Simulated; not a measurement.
Mt I, configuration [Rn] 5f14 6d7 7s2 (a chosen configuration; the ground configuration is not known).

All-electron calculation, Dirac Kohn-Sham, Wu-Cohen GGA, spin-unpolarised, spherical densities, point nucleus; open shells fill j = l - 1/2 first. Program: a radial shooting solver on a logarithmic mesh with Libxc functionals.

Energy parts (eV):
part                       energy
total                 -1199074.93
kinetic                1693468.51
electron-nucleus      -3305590.93
Hartree                 431132.27
exchange-correlation    -18084.78

Orbitals (lengths in bohr, moments of r in powers of bohr; r(90%) holds 90 % of the orbital's charge):
orbital  occ.  eigenvalue (eV)      <r>       <r^4>  r(90%)   <1/r>
1s1/2       2        -178921.3  0.01026   7.273e-08  0.0195   178.2
2s1/2       2        -35871.80  0.04220   8.916e-06  0.0681   47.14
2p1/2       2        -34717.86  0.03314   4.788e-06  0.0578   46.77
2p3/2       4        -25380.09  0.04605  0.00001329  0.0751   27.82
3s1/2       2        -9523.832   0.1116   0.0003211   0.166   16.53
3p1/2       2        -9011.542   0.1037   0.0002637   0.159   16.35
3p3/2       4        -6766.822   0.1268   0.0005506   0.190   11.29
3d3/2       4        -6036.211   0.1082   0.0003333   0.169   11.20
3d5/2       6        -5641.611   0.1145   0.0004028   0.177   10.41
4s1/2       2        -2670.759   0.2399    0.006087   0.344   7.020
4p1/2       2        -2431.631   0.2362    0.005961   0.343   6.875
4p3/2       4        -1799.318   0.2786     0.01126   0.402   5.156
4d3/2       4        -1447.175   0.2704     0.01079   0.399   4.988
4d5/2       6        -1342.706   0.2818     0.01261   0.415   4.709
4f5/2       6        -879.6797   0.2616     0.01060   0.399   4.491
4f7/2       8        -849.3125   0.2669     0.01140   0.406   4.387
5s1/2       2        -668.3021   0.4777     0.09076   0.673   3.221
5p1/2       2        -565.2134   0.4881      0.1013   0.693   3.095
5p3/2       4        -388.4144   0.5732      0.1921   0.812   2.429
5d3/2       4        -243.9747   0.6110      0.2641   0.882   2.221
5d5/2       6        -218.7229   0.6373      0.3130   0.920   2.105
6s1/2       2        -111.6515   0.9990       1.751    1.41   1.397
6p1/2       2         -76.8473    1.081       2.491    1.54   1.272
5f5/2       6         -51.2965   0.7686      0.8372    1.17   1.699
5f7/2       8         -46.3885   0.7882      0.9364    1.20   1.654
6p3/2       4         -43.2676    1.331       5.904    1.91  0.9826
7s1/2       2          -8.1383    2.684       106.3    3.94  0.4762
6d3/2       4          -7.0300    1.900       34.17    2.93  0.6865
6d5/2       3          -4.8600    2.089       53.89    3.27  0.6251

The highest occupied level is 6d5/2 at -4.860 eV. The density falls to 0.001 e/bohr^3 at r = 4.52 bohr. Summed over all electrons, <r^2> = 81.72 bohr^2, which gives a Langevin (diamagnetic) susceptibility term of -64.7 x 10^-6 cm^3/mol.

Time and hardware: the calculation behind this took 0.26 s of wall time on one thread (processor not recorded).
